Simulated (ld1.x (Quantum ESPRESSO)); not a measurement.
# Plane-wave convergence, PAW potential for titanium

titanium (Ti), PAW, made with ld1.x (Quantum ESPRESSO) 7.5 (BP86, scalar-relativistic). Core [Ar], reference 3d2 4s1 4p0 (charge +1). Waves: 4s (bound): rcut 1.95, rcutus 2.55 bohr; 4s channel at -0.2 Ry: rcut 1.95, rcutus 2.55 bohr; 4p (bound, empty): rcut 2.25, rcutus 2.65 bohr; 4p channel at 1.05 Ry: rcut 2.25, rcutus 2.65 bohr; 3d (bound): rcut 1.65, rcutus 1.90 bohr; 3d channel at 0.15 Ry: rcut 1.65, rcutus 1.90 bohr. Local part: all-electron potential smoothed inside 2.55 bohr (lloc = -1). Core correction: Bessel-smoothed model core, default radius (core density twice the valence density). Augmentation charge: BESSEL, radius 1.30 bohr.

The pseudo-atom Hamiltonian at the reference potential is diagonalised in spherical Bessel functions j_l(qr) that vanish at 20 bohr, with q² up to the cutoff. All-electron valence levels (Ry): 4s -0.7755, 4p -0.4962, 3d -0.8470.

Q: How do the lowest levels (Ry) of each channel move with the cutoff, and are there ghosts?

A:

```csv
cutoff (Ry),s #1,p #1,d #1,d #2,f #1,Σ f·Δε (mRy)
8,-0.7754,-0.4962,-0.4602,-0.1395,-0.0695,773.9
10,-0.7755,-0.4962,-0.5604,-0.1538,-0.0695,573.4
15,-0.7756,-0.4963,-0.7385,-0.1731,-0.0695,217.1
18,-0.7756,-0.4963,-0.8100,-0.1803,-0.0695,74.1
25,-0.7756,-0.4963,-0.8424,-0.1845,-0.0695,9.2
30,-0.7756,-0.4963,-0.8464,-0.1854,-0.0695,1.3
40,-0.7756,-0.4963,-0.8467,-0.1856,-0.0695,0.6
45,-0.7756,-0.4963,-0.8469,-0.1856,-0.0695,0.3
400,-0.7756,-0.4963,-0.8470,-0.1856,-0.0695,0.0
```

Result: no extra level below or beside the all-electron valence levels (s, p, d, f tested); 10 mRy is reached at 25 Ry and 1 mRy at 35 Ry.

Test run stopped at test 1 of 7 (negative rho).

Run time: the run behind this took 1 s on one thread (processor not recorded).
